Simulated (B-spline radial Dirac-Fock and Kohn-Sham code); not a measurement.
**Auger decay of the N2 hole in At⁶⁺**

System: the At⁶⁺ ion, [Xe] 4f14 5d10 6s1.

The run's input, task.json:

```json
{"items": [{
  "Z": 85,
  "q": 6,
  "cfg": [[1, 0, 2], [2, 0, 2], [2, 1, 6], [3, 0, 2], [3, 1, 6], [3, 2, 10], [4, 0, 2], [4, 1, 6], [4, 2, 10], [4, 3, 14], [5, 0, 2], [5, 1, 6], [5, 2, 10], [6, 0, 1]],
  "A": 210,
  "rrms": 5.5391,
  "do": ["binding", "quiet", "decay"],
  "holes": ["K", "L1", "L2", "L3", "M1", "M2", "M3", "M4", "M5", "N1", "N2", "N3", "N4", "N5", "N6", "N7"]
}]}
```

Launch: `python xray_run.py task.json out`

Method: a relativistic independent-particle model: LDA orbitals of the hole state, radiative multipoles to third order, Auger rates from the Coulomb interaction with a continuum orbital, Dirac-Fock energies. Computed with an atomic code on a B-spline grid. Kinetic energies are configuration averages from the vacuum level; the two-hole energies are estimated from single-hole states.

```tsv
transition	kinetic energy (eV)	width (meV)	share (%)
N2-N3O4	5.51	148	1.2
N2-N3O5	10.05	247	1.9
N2-N4N6	52.06	1730	13.4
N2-N4N7	55.33	3810	29.6
N2-N4O1	–	698	5.4
N2-N5N6	76.87	645	5.0
N2-N5N7	85.34	173	1.3
N2-N5O1	–	110	0.9
N2-N4O2	121.4	549	4.3
N2-N5O2	148.5	453	3.5
N2-N4O3	152.5	774	6.0
N2-N5O3	180.1	102	0.8
N2-N4O4	232.8	409	3.2
N2-N4O5	236.8	650	5.1
N2-N4P1	273.2	69.7	0.5
N2-N6N7	380.9	255	2.0
N2-N6O1	–	87.1	0.7
N2-N6O2	447.0	360	2.8
N2-N7O2	453.1	561	4.4
N2-O2O3	541.2	61.5	0.5
N2-N6O4	558.3	97.1	0.8
N2-N6O5	562.5	70.6	0.5
N2-N7O4	564.4	206	1.6
N2-O2O5	624.0	76.5	0.6
```

A dash stands for an energy that rests on an unreliable hole state.

Coster-Kronig rates are the weakest part of this model and often come out 1.5 to 2.5 times too large. Super-Coster-Kronig decay this fast strains the one-particle picture, and such widths tend to come out too large. The listed channels hold 96 % of the non-radiative rate. Summed by principal shells, of 12.8 eV in all: NNN 51.8 %, NNO 45.0 %, NOO 2.3 %, NNP 0.9 %.
